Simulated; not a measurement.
`OC1N[B]1[GeH3]` + `CCN` → `CC[NH][GeH3]` + `OC1BN1`  (cleavage of the Ge–B bond)

Gas-phase electronic energies from the program, PBE0-D4/def2-TZVP geometries. CBS: MP2 limit from def2 TZ/QZ plus the TZ coupled-cluster correction, frozen cores. For Ge outer-core shells are correlated without core-valence functions, which leaves a few kJ/mol of doubt a bond. Scalar relativity is left out up to krypton. One conformer a species, not always the lowest.

| species | SCS-MP2/def2-TZVPP energy (Eh) |
| --- | --- |
| `OC1N[B]1[GeH3]` | -2271.71067 |
| `CCN` | -134.89076 |
| `CC[NH][GeH3]` | -2211.66864 |
| `OC1BN1` | -194.93140 |

(1) Work out ΔE.

Largest T1 diagnostic among the species: 0.013.

Answers

(1) ΔE = (-2211.66864) + (-194.93140) − (-2271.71067) − (-134.89076) = 0.00139 Eh = +0.04 eV. CCSD(T)/CBS gives +0.11 eV.

From PBE to PBE0 (25 % exact exchange), in def2-TZVPP and without D4, ΔE moves by −0.03 eV. In def2-TZVPP, CCSD(T) changes the Hartree–Fock value by +0.14 eV (the triples alone add +0.01 eV) and MP2 changes it by +0.09 eV.

Wall times of runs on species here: PBE0-D4/def2-TZVP vibrational analysis (3 runs), 47 to 75 s each. They ran on 2 threads of AMD EPYC 7R13 or Arm Neoverse V2 (where recorded), plus one NVIDIA H100 GPU for one of the runs. Some shared hosts and GPUs; development build.
